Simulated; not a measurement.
Results of a calculation; reference values are marked as such.
All-electron atom: No47+ in [Kr] 4d10 4f9.

Level of theory: scalar-relativistic Kohn-Sham, BLYP, spin-polarised, spherical densities, finite nucleus; open shells are filled with parallel spins first (spin-orbit coupling, left out, can overturn this in heavy ions); Fermi nuclear charge, rms radius 5.9 fm (estimated from 0.836 A^(1/3) + 0.57 fm) (a radial shooting solver on a logarithmic mesh with Libxc functionals).

Energy parts (eV):
total: -957342.50
kinetic: 1190901.91
electron-nucleus: -2364781.05
Hartree: 229872.81
exchange-correlation: -13336.17

Orbitals (lengths in bohr, moments of r in powers of bohr; <r^-3> diverges for s and p1/2):
orbital  occ.  eigenvalue (eV)      <r>  <1/r>  <r^-3>
1s down     1        -151977.0  0.01161  149.8       -
1s up       1        -151976.9  0.01161  149.8       -
2s up       1        -31226.41  0.04868  35.40       -
2s down     1        -31226.09  0.04868  35.41       -
2p up       3        -25270.44  0.04689  27.64   74790
2p down     3        -25270.10  0.04689  27.64   74800
3s up       1        -9584.281   0.1257  12.93       -
3s down     1        -9575.967   0.1256  12.94       -
3p up       3        -7963.672   0.1322  10.80   19070
3p down     3        -7954.443   0.1321  10.81   19110
3d up       5        -6785.925   0.1209  9.877    1905
3d down     5        -6778.668   0.1208  9.886    1910
4s up       1        -3897.959   0.2630  5.850       -
4s down     1        -3885.747   0.2632  5.842       -
4p up       3        -3347.340   0.2844  5.040    5774
4p down     3        -3336.296   0.2847  5.031    5750
4d up       5        -2888.765   0.2883  4.602   554.5
4d down     5        -2877.807   0.2887  4.592   551.7
4f up       7        -2458.400   0.2691  4.303   134.7
4f down     2        -2445.315   0.2697  4.296   134.3

The highest occupied level is 4f down at -2445.3 eV. The spin density at the nucleus is -199.9 e/bohr^3 (1s 0.4, 2s -45.7, 3s -415.0, 4s 260.3).

The calculation behind this took 0.27 s on one thread (processor not recorded).
